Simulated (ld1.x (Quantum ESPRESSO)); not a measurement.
# Building the PAW potential for holmium (PBEsol, scalar-relativistic).

```json
{"Element": "holmium", "Generator": "ld1.x (Quantum ESPRESSO) 7.5", "Type": "PAW", "Functional": "PBEsol", "Relativity": "scalar-relativistic", "Frozen core": "[Kr] 4d10", "Valence charge": "21", "Reference configuration": "4f11 5s2 5p6 5d0 6s2 6p0", "Partial waves": "5s (bound): rcut 1.80, rcutus 2.20 bohr; 6s (bound): rcut 1.80, rcutus 2.20 bohr; 5p (bound): rcut 2.20, rcutus 2.80 bohr; 6p (bound, empty): rcut 2.20, rcutus 2.80 bohr; 5d (bound, empty): rcut 0.60, rcutus 0.75 bohr; 5d channel at 0.85 Ry: rcut 0.60, rcutus 0.75 bohr; 4f (bound): rcut 0.60, rcutus 0.80 bohr; 4f channel at 0.55 Ry: rcut 0.60, rcutus 0.80 bohr", "Local potential": "all-electron potential smoothed inside 0.70 bohr (lloc = -2)", "Core correction": "a·sin(br)/r model core inside 0.45 bohr", "Augmentation charge": "PSQ, radius 0.60 bohr"}
```

All-electron outer shells of the reference configuration (PBEsol, scalar-relativistic, ld1.x):

```tsv
shell	level (eV)	outermost node (bohr)	outermost maximum (bohr)
4p	-302.67	0.27	0.51
4d	-159.03	0.25	0.53
5s	-50.42	0.61	1.13
5p	-25.90	0.66	1.29
6s	-3.81	1.54	3.43
4f	-3.19	–	0.53
6p	-1.13	1.90	4.75
5d	-1.06	0.75	2.11
```

Task: Does this generation succeed?

Result: No. ld1.x (Quantum ESPRESSO) 7.5 stopped with "compute_chi: chi too large beyond r_c": the function χ = (ε − T − V_loc)φ does not vanish beyond the cutoff radius.

The calculation behind this lasted 0.12 s of wall time on one thread (processor not recorded).
